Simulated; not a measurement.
All-electron atom: Rf IV in [Xe] 4f14 5d10 5f14 6p6 7s1 6d2 (not the ground configuration). Method: non-relativistic Kohn-Sham, PBE, spin-unpolarised, spherical densities, point nucleus; relativity is left out, which matters for an element this heavy; computed with a radial shooting solver on a logarithmic mesh with Libxc functionals.

Local quantities along the radius. ELF = 1/(1 + alpha^2) is the electron localisation function; alpha = (tau - tau_W)/tau_unif compares the Pauli kinetic energy density with that of the uniform gas.

r (bohr)	ELF	alpha
0.0007808	0.999	0.02571
0.001067	0.999	0.02785
0.001469	0.999	0.03118
0.002023	0.999	0.03642
0.002786	0.998	0.04515
0.003836	0.996	0.06071
0.005241	0.992	0.09009
0.007218	0.976	0.1556
0.00994	0.909	0.3170
0.01369	0.659	0.7200
0.0187	0.366	1.316
0.02575	0.408	1.204
0.03547	0.658	0.7217
0.04884	0.658	0.7212
0.06726	0.413	1.193
0.09189	0.513	0.9743
0.1265	0.647	0.7387
0.1743	0.364	1.323
0.24	0.613	0.7938
0.3278	0.642	0.7473
0.4515	0.249	1.738
0.6218	0.696	0.6603
0.8562	0.532	0.9383
1.179	0.334	1.412
1.611	0.440	1.129
2.218	0.229	1.833
3.055	0.149	2.388
4.207	0.274	1.628
5.748	0.177	2.159
7.915	0.011	9.549

On this mesh the ELF has minima near r = 0.022, 0.078, 0.17, 0.45, 1.2, 2.6 bohr, which separate the shells, and maxima near 0.042 (0.70), 0.13 (0.65), 0.28 (0.71), 0.62 (0.70), 1.6 (0.44), 4.2 (0.27).

Self-consistent cycle (total energy in hartree, residual of the potential): 1: -34321.48471, 1e+01; 2: -34333.71579, 6e+00; 3: -34336.40599, 1e+00; 4: -34336.39086, 7e-01; 5: -34336.45364, 6e-02; 6: -34336.45412, 1e-02; 7: -34336.45415, 4e-04; 8: -34336.45415, 2e-03; 9: -34336.45415, 2e-04; 10: -34336.45415, 1e-04; 11: -34336.45415, 4e-05; 12: -34336.45415, 1e-06; 13: -34336.45415, 1e-08.

The calculation behind this took 0.2 s (wall time) on one thread (processor not recorded).
